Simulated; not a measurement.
Q: Sg2+, 104 electrons, occupied as [Rn] 5f14 6d3 7s1. All-electron calculation, Dirac Kohn-Sham, PBE, spin-unpolarised, spherical densities, finite nucleus; open shells are shared between the two j in proportion to 2j + 1; Fermi nuclear charge, rms radius 5.97 fm (estimated from 0.836 A^(1/3) + 0.57 fm). Program: a radial shooting solver on a logarithmic mesh with Libxc functionals. Some entries of the table are withheld. Estimate them.

orbital  occ.  eigenvalue (eV)  <r> (bohr)  r(max) (bohr)
1s1/2       2        -165134.3     0.01088       0.006081
2s1/2       2        -32689.46     0.04470        0.03845
2p1/2       2        -31758.65     0.03523        0.02596
2p3/2       4        -23787.93     0.04757        0.03692
3s1/2       2        -8626.281      0.1176         0.1098
3p1/2       2        -8180.856      0.1093         0.1004
3p3/2       4        -6278.225      0.1313         0.1218
3d3/2       4        -5579.975      0.1122        0.09254
3d5/2       6        -5233.120      0.1184        0.09793
4s1/2       2        -2391.720      0.2528            (1)
4p1/2       2        -2178.560      0.2488         0.2377
4p3/2       4        -1648.803      0.2898         0.2774
4d3/2       4        -1315.067      0.2820         0.2636
4d5/2       6        -1224.764      0.2933         0.2741
4f5/2       6        -785.4029      0.2738         0.2262
4f7/2       8        -759.4916      0.2791         0.2307
5s1/2       2              (2)      0.5067         0.4890
5p1/2       2        -501.1124      0.5181         0.4958
5p3/2       4        -356.7692      0.6018         0.5727
5d3/2       4              (3)         (4)         0.5984
5d5/2       6              (5)         (6)         0.6214
6s1/2       2        -107.9118       1.083          1.001
6p1/2       2         -78.1199       1.180            (7)
6p3/2       4         -52.8693       1.433            (8)
5f5/2       6         -49.4063      0.8516            (9)
5f7/2       8         -45.7017      0.8753           (10)
7s1/2       1         -21.7281       2.671          2.390
6d3/2     1.2         -21.1870       1.993          1.630
6d5/2     1.8         -19.4486       2.117          1.728

A: 
(1) 4s1/2 r(max) (bohr): 0.2432
(2) 5s1/2 eigenvalue (eV): -592.9271
(3) 5d3/2 eigenvalue (eV): -222.7689
(4) 5d3/2 <r> (bohr): 0.6470
(5) 5d5/2 eigenvalue (eV): -201.7933
(6) 5d5/2 <r> (bohr): 0.6740
(7) 6p1/2 r(max) (bohr): 1.067
(8) 6p3/2 r(max) (bohr): 1.275
(9) 5f5/2 r(max) (bohr): 0.6976
(10) 5f7/2 r(max) (bohr): 0.7122

Timing: the calculation behind this took 0.18 s on one thread (processor not recorded).
